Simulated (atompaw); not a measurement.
# How hard is this germanium (Ge) PAW (atompaw) potential?

| Quantity | Value |
| --- | --- |
| Element | Ge (Z = 32) |
| Generator | atompaw 4.2.0.5 |
| Type | PAW |
| Functional | PBE |
| Relativity | scalar-relativistic |
| Frozen core | [Ar] |
| Valence charge | 14 |
| Reference configuration | 3d10 4s1.75 4p2.25 |
| Partial waves | 4s (bound): rc 1.70 bohr; 4s channel at -0.55 Ry: rc 1.70 bohr; 4p (bound): rc 1.70 bohr; 4p channel at 2.25 Ry: rc 1.70 bohr; 3d (bound): rc 1.10 bohr; 3d channel at 1.45 Ry: rc 1.10 bohr |
| Local potential | bessel scheme, radius 1.35 bohr |
| Core correction | smooth core density matched at 1.35 bohr |
| Augmentation charge | sinc compensation charge, radius 1.40 bohr; PAW radius 1.70 bohr; waves and projectors: custom rrkj gramschmidtortho |

The pseudo-atom Hamiltonian at the reference potential is diagonalised in spherical Bessel functions j_l(qr) that vanish at 20 bohr, with q² up to the cutoff. All-electron valence levels (Ry): 4s -0.8806, 4p -0.2995, 3d -2.1872.

**Question.** How do the lowest levels (Ry) of each channel move with the cutoff, and are there ghosts?

**Answer.**

| cutoff (Ry) | s #1 | p #1 | p #2 | d #1 | f #1 | Σ f·Δε (mRy) |
| --- | --- | --- | --- | --- | --- | --- |
| 8 | -0.8722 | -0.2979 | 0.0234 | 0.0497 | 0.1082 | 22388.1 |
| 21 | -0.8804 | -0.2994 | 0.0232 | -0.6507 | 0.1082 | 15366.4 |
| 45 | -0.8807 | -0.2995 | 0.0232 | -1.9841 | 0.1082 | 2032.3 |
| 80 | -0.8807 | -0.2995 | 0.0232 | -2.1822 | 0.1082 | 50.5 |
| 140 | -0.8807 | -0.2995 | 0.0232 | -2.1870 | 0.1082 | 2.6 |
| 260 | -0.8807 | -0.2995 | 0.0232 | -2.1873 | 0.1082 | 0.2 |
| 400 | -0.8807 | -0.2995 | 0.0232 | -2.1873 | 0.1082 | 0.0 |

Result: no extra level below or beside the all-electron valence levels (s, p, d, f tested); 10 mRy is reached at 120 Ry and 1 mRy at 200 Ry.

Run time: the atompaw run behind this took 5.4 s on one thread (processor not recorded).
